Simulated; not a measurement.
Reaction (formal exchange of groups at the Si–O bond): `[NH2][Al]([NH2])[O][SiH3]` + `CC(O)O` → `OC(O)C[SiH3]` + `[NH2][Al]([NH2])[OH]`

Program: an electronic-structure code. Geometries: PBE0-D4/def2-TZVP. ΔE: electronic, gas phase. CCSD(T)/CBS adds triple-zeta CCSD(T) − MP2 to the extrapolated MP2 energy (def2 sets, frozen cores). This one scheme is used for every species. Functionals use def2-TZVPP. B3LYP here is the variant with VWN-RPA as its local correlation; programs differ in this. Each species was taken in one conformer, which may not be the lowest.

Is it downhill or uphill in electronic energy at CCSD(T)/CBS, and by how much? (Best estimate.)

The program gave: Uphill: ΔE = +120.3 kJ/mol.

What do these levels give: B97M-V, CAM-B3LYP-D4, ωB97M-V, PBE, r2SCAN, B3LYP? (Best estimate.)

Computed: B97M-V 125.4, CAM-B3LYP-D4 128.3, ωB97M-V 118.4, PBE 108.8, r2SCAN 120.5, B3LYP 129.7 kJ/mol.

Largest T1 diagnostic among the species: 0.011.

From r2SCAN to r2SCAN0 (25 % exact exchange), in def2-TZVPP and without D4, ΔE moves by +3.1 kJ/mol. The D4 term adds −5.1 kJ/mol with B3LYP and −2.5 kJ/mol with PBE0; it sums over pairs of atoms, weighted by their polarisabilities, and B3LYP, whose exchange is more repulsive, gets the larger term. Leaving LDA and LC-ωPBE aside and taking each functional with its dispersion term where it has one, the values, not all of them listed here, spread over 31.4 kJ/mol, from revPBE-D4 to BHLYP-D4. LDA lies −7.4 kJ/mol from PBE without D4.

Wall-clock times of runs on species here (9 to 13 atoms): revPBE-D4/def2-TZVPP single point (4 runs), 1.8 to 2.7 s each; PBE0-D4/def2-TZVPP single point (4 runs), 2.6 to 5.5 s each; B97M-V/def2-TZVPP single point (4 runs), 6.5 to 12 s each; PBE0-D4/def2-TZVP vibrational analysis (4 runs), 2 to 3.5 min each. They ran on 2 to 4 threads of Arm Neoverse V1 (where recorded). Some hosts were shared, and the program was a development build.
